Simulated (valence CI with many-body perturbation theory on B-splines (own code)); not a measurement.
# E1 line list for Es⁸⁶⁺

Computed by configuration interaction combined with many-body perturbation theory (CI+MBPT): three valence electrons over a frozen Dirac-Fock core [Ne], a basis of 11 s, 11 p, 10 d, 8 f, 5 g, 2 h functions for each j, with the one-electron correlation potential Σ1, the two-electron term Σ2, the three-electron term Σ3, Breit, model QED; selected CI, second order for the rest, scaled by the run's own slope (own B-spline code, finite nucleus).

No measured spectrum was set against this ion. As an estimate, large intervals hold to a few tenths of a per cent, small ones and those within an open d or f shell to about a per cent.

Lines 101 to 150 of 573 in falling wavelength, among levels below 516.76 Ry, chosen from the strongest by gf and those to the six lowest levels. Wavelengths and rates use the calculated energies. Electric multipoles are in the length gauge with retardation, E1 and E2 with the static RPA response of the core. Weak lines are less certain than strong ones. Lines between different terms over intervals too small for the method are left out, as are lines whose strength nearly cancels. The highest levels of a list are the least certain.

Levels are named by their leading jj configuration (3d3/2^4 stands for four electrons in 3d with j = 3/2), which in mixed levels can hold well under half, so a name can repeat and another be missing. Letters in brackets count levels of one name in rising energy.

```tsv
λ vac (nm)	Upper	Lower	A (s⁻¹)	S (a.u.) with core polarisation	S without
1.979	(3p1/2 3p3/2 3d5/2) J=1/2	(3p1/2 3p3/2^2) J=1/2	1.00e+12	7.65e-03	7.72e-03
1.979	(3p3/2 3d5/2^2) J=7/2 [a]	(3p3/2^2 3d5/2) J=7/2	3.88e+11	1.19e-02	1.20e-02
1.977	(3s 3p3/2 3d5/2) J=1/2	(3s 3p3/2^2) J=1/2	1.45e+12	1.10e-02	1.11e-02
1.975	(3s 3d5/2^2) J=7/2	(3s 3p3/2 3d5/2) J=7/2 [b]	6.96e+11	2.12e-02	2.14e-02
1.975	(3p1/2 3d5/2^2) J=3/2	(3p1/2 3p3/2 3d5/2) J=5/2 [b]	4.07e+11	6.19e-03	6.25e-03
1.973	(3p3/2 3d3/2 3d5/2) J=5/2 [d]	(3p3/2^2 3d3/2) J=3/2 [b]	1.34e+12	3.06e-02	3.08e-02
1.973	(3p1/2 3d5/2^2) J=9/2	(3p1/2 3p3/2 3d5/2) J=7/2 [b]	8.32e+11	3.15e-02	3.18e-02
1.970	(3d3/2 3d5/2^2) J=7/2 [b]	(3p3/2 3d3/2 3d5/2) J=5/2 [c]	3.50e+11	1.06e-02	1.07e-02
1.969	(3d3/2^2 3d5/2) J=7/2	(3p3/2 3d3/2^2) J=7/2	3.09e+11	9.32e-03	9.40e-03
1.969	(3p1/2 3d3/2 3d5/2) J=9/2	(3p1/2 3p3/2 3d3/2) J=7/2	1.09e+12	4.10e-02	4.13e-02
1.969	(3d3/2^2 3d5/2) J=7/2	(3p3/2 3d3/2^2) J=5/2	9.95e+11	3.00e-02	3.03e-02
1.966	(3p3/2 3d5/2^2) J=9/2	(3p3/2^2 3d5/2) J=9/2	1.36e+12	5.08e-02	5.13e-02
1.966	(3p1/2 3d3/2 3d5/2) J=3/2 [a]	(3p1/2 3p3/2 3d3/2) J=1/2 [a]	4.26e+11	6.40e-03	6.45e-03
1.965	(3p3/2 3d5/2^2) J=9/2	(3p3/2^2 3d5/2) J=7/2	8.31e+11	3.11e-02	3.14e-02
1.964	(3s 3p3/2 3d5/2) J=5/2 [a]	(3s 3p3/2^2) J=5/2	9.98e+11	2.24e-02	2.26e-02
1.962	(3p3/2 3d3/2 3d5/2) J=7/2 [c]	(3p3/2^2 3d3/2) J=5/2	1.92e+12	5.73e-02	5.79e-02
1.961	(3d3/2^2 3d5/2) J=1/2	(3p3/2 3d3/2^2) J=1/2	1.05e+12	7.78e-03	7.85e-03
1.961	(3d3/2^2 3d5/2) J=5/2 [b]	(3p3/2 3d3/2^2) J=3/2 [b]	1.26e+12	2.82e-02	2.85e-02
1.961	(3p3/2^2 3d5/2) J=3/2	(3p3/2^3) J=3/2	1.82e+12	2.71e-02	2.73e-02
1.960	(3d3/2 3d5/2^2) J=5/2 [b]	(3p3/2 3d3/2 3d5/2) J=5/2 [c]	4.77e+11	1.06e-02	1.07e-02
1.957	(3s 3d3/2 3d5/2) J=7/2 [a]	(3s 3p3/2 3d3/2) J=5/2 [b]	1.44e+12	4.26e-02	4.30e-02
1.957	(3s 3p1/2 3d5/2) J=5/2 [b]	(3s 3p1/2 3p3/2) J=3/2 [b]	7.49e+11	1.66e-02	1.68e-02
1.957	(3p3/2 3d3/2 3d5/2) J=5/2 [c]	(3p3/2^2 3d3/2) J=5/2	9.75e+11	2.16e-02	2.18e-02
1.956	(3p3/2 3d5/2^2) J=5/2 [b]	(3p3/2^2 3d5/2) J=5/2 [a]	1.28e+12	2.85e-02	2.87e-02
1.956	(3d3/2 3d5/2^2) J=3/2 [b]	(3p3/2 3d3/2 3d5/2) J=1/2 [b]	7.88e+11	1.16e-02	1.17e-02
1.955	(3d3/2 3d5/2^2) J=5/2 [b]	(3p3/2 3d3/2 3d5/2) J=7/2 [c]	4.52e+11	1.00e-02	1.01e-02
1.955	(3p3/2 3d5/2^2) J=3/2 [a]	(3p3/2^2 3d5/2) J=5/2 [a]	1.33e+12	1.96e-02	1.98e-02
1.954	(3p3/2 3d5/2^2) J=1/2	(3p3/2^2 3d5/2) J=1/2	2.50e+12	1.84e-02	1.86e-02
1.953	(3p3/2 3d3/2 3d5/2) J=1/2 [b]	(3p3/2^2 3d3/2) J=3/2 [b]	1.51e+12	1.11e-02	1.12e-02
1.953	(3s 3d3/2 3d5/2) J=3/2 [b]	(3s 3p3/2 3d3/2) J=3/2 [b]	6.15e+11	9.04e-03	9.12e-03
1.953	(3p1/2 3p3/2 3d5/2) J=3/2 [b]	(3p1/2 3p3/2^2) J=1/2	6.98e+11	1.03e-02	1.04e-02
1.952	(3d3/2^2 3d5/2) J=3/2	(3p3/2 3d3/2^2) J=3/2 [a]	7.23e+11	1.06e-02	1.07e-02
1.952	(3p1/2 3d3/2 3d5/2) J=7/2 [a]	(3p1/2 3p3/2 3d3/2) J=5/2 [a]	7.98e+11	2.34e-02	2.36e-02
1.951	(3s 3d5/2^2) J=1/2	(3s 3p3/2 3d5/2) J=3/2 [b]	1.72e+12	1.26e-02	1.27e-02
1.951	(3p1/2 3d3/2 3d5/2) J=3/2 [a]	(3p1/2 3p3/2 3d3/2) J=3/2 [a]	7.41e+11	1.09e-02	1.09e-02
1.950	(3p3/2 3d5/2^2) J=3/2 [b]	(3p3/2^2 3d5/2) J=5/2 [b]	1.12e+12	1.64e-02	1.65e-02
1.950	(3p1/2 3d3/2 3d5/2) J=1/2	(3p1/2 3p3/2 3d3/2) J=1/2 [a]	1.11e+12	8.10e-03	8.17e-03
1.948	(3s 3p3/2 3d5/2) J=5/2 [b]	(3s 3p3/2^2) J=3/2	2.18e+12	4.78e-02	4.82e-02
1.946	(3p1/2 3p3/2 3d5/2) J=5/2 [a]	(3s 3p3/2 3d3/2) J=5/2 [a]	6.54e+11	1.43e-02	1.44e-02
1.945	(3p3/2 3d3/2 3d5/2) J=9/2 [b]	(3p3/2^2 3d3/2) J=7/2	2.23e+12	8.09e-02	8.16e-02
1.944	(3p3/2^2 3d5/2) J=5/2 [b]	(3p3/2^3) J=3/2	2.57e+12	5.59e-02	5.64e-02
1.944	(3s 3p1/2 3d5/2) J=3/2	(3s 3p1/2 3p3/2) J=3/2 [b]	2.43e+11	3.52e-03	3.55e-03
1.944	(3s 3d3/2 3d5/2) J=5/2 [a]	(3s 3p3/2 3d3/2) J=3/2 [a]	1.08e+12	2.35e-02	2.37e-02
1.944	(3d3/2 3d5/2^2) J=3/2 [a]	(3p3/2 3d3/2 3d5/2) J=5/2 [b]	5.84e+11	8.47e-03	8.55e-03
1.943	(3p3/2 3d3/2 3d5/2) J=3/2 [b]	(3p3/2^2 3d3/2) J=1/2	1.23e+12	1.79e-02	1.80e-02
1.942	(3d3/2 3d5/2^2) J=3/2 [a]	(3p3/2 3d3/2 3d5/2) J=3/2 [a]	1.05e+12	1.51e-02	1.53e-02
1.940	(3s 3d5/2^2) J=5/2	(3s 3p3/2 3d5/2) J=3/2 [a]	3.75e+11	8.11e-03	8.18e-03
1.939	(3s^2 3d5/2) J=5/2	(3s^2 3p3/2) J=3/2	1.39e+12	2.99e-02	3.02e-02
1.939	(3d3/2 3d5/2^2) J=7/2 [a]	(3p3/2 3d3/2 3d5/2) J=7/2 [a]	7.44e+11	2.14e-02	2.16e-02
1.938	(3p1/2 3d3/2 3d5/2) J=5/2 [a]	(3p1/2 3p3/2 3d3/2) J=5/2 [a]	4.67e+11	1.01e-02	1.02e-02
```

The run behind this took 28 s on one thread of AMD EPYC 9R45 (Zen 5). The host was shared, so the time is rough.
